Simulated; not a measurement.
The einsteinium ion Es31+, configuration [Xe] 4f14. All-electron calculation, non-relativistic Kohn-Sham, TPSS, spin-polarised, spherical densities, point nucleus; meta-GGA in the generalised Kohn-Sham scheme; relativity is left out, which matters for an element this heavy. Program: a radial shooting solver on a logarithmic mesh with Libxc functionals.

Normalised radial functions P(r) = r R(r), r in bohr:

r               5s       5p
0.0008561   0.0764   0.0020
0.001115    0.0969   0.0034
0.001452    0.1219   0.0056
0.001875    0.1506   0.0092
0.002442    0.1847   0.0151
0.003179    0.2221   0.0247
0.00414     0.2598   0.0400
0.005348    0.2914   0.0627
0.006963    0.3104   0.0980
0.009067    0.3028   0.1490
0.01171     0.2549   0.2164
0.01525     0.1489   0.3035
0.01986    -0.0199   0.3983
0.02565    -0.2257   0.4731
0.0334     -0.4227   0.4867
0.04349    -0.5005   0.3755
0.05664    -0.3462   0.0979
0.07316     0.0479  -0.2903
0.09526     0.5273  -0.6303
0.124       0.6932  -0.6176
0.1602      0.2594  -0.1100
0.2086     -0.5773   0.6531
0.2717     -0.9864   0.9563
0.3509     -0.3623   0.3333
0.457       0.8965  -0.8567
0.595       1.5961  -1.5585
0.7748      1.2235  -1.2529
1.001       0.5034  -0.5519
1.303       0.0998  -0.1203
1.697       0.0083  -0.0113

5s: eigenvalue -1087.2 eV, 4 radial nodes at r = 0.0193, 0.0713, 0.175, 0.380 bohr, <r> = 0.616 bohr, 90 % of the charge inside 0.855 bohr. 5p: eigenvalue -1022.2 eV, 3 radial nodes at r = 0.0607, 0.167, 0.379 bohr, <r> = 0.627 bohr, 90 % of the charge inside 0.874 bohr.

The run behind this needed 0.21 s of wall time on one thread (processor not recorded).
